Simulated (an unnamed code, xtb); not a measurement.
Stretching the C4–H5 bond in CH8BN (SMILES BC.N) (multiplicity 1 held, fragments rigid). Energies count from the point at 1.094 Å.
Geometry at that point (charge 0, multiplicity 1):
```xyz
11

B      0.472     0.472     0.269
H      0.887     0.391     1.406
H      1.205     1.126    -0.442
C     -1.089     0.844     0.149
H     -1.263     1.857     0.522
H     -1.742     0.187     0.738
H     -1.463     0.832    -0.883
N      0.644    -1.081    -0.319
H      0.084    -1.736     0.219
H      1.614    -1.379    -0.272
H      0.343    -1.136    -1.289
```

R- and RO- levels are restricted; in cc, def2 and unpolarised 6-31G sets they are followed outwards from rest. Unrestricted levels (U-) break spin symmetry where that is lower. Curves can end on different states.

Frozen-core correlation.

The values were computed with the unnamed code with Gaussian orbitals; xtb for the GFN methods.  The GFN methods have no spin term and hold the electronic entropy of 300 K.

Problem. One of these levels gives 6.477 eV for the energy at R = 3.499 Å. Name it.
A. R-MP2/cc-pVDZ
B. U-HF/cc-pVDZ
C. GFN2-xTB
D. U-MP2/cc-pVDZ

Solution. A, R-MP2/cc-pVDZ. The others give 5.610 (GFN2-xTB), 3.784 (U-HF/cc-pVDZ), 4.735 (U-MP2/cc-pVDZ)

Doubts at one or more of the structures used: a spin-contaminated determinant (U-HF/cc-pVDZ, U-MP2/cc-pVDZ); a restricted determinant that unrestricted orbitals would lower (R-MP2/cc-pVDZ).
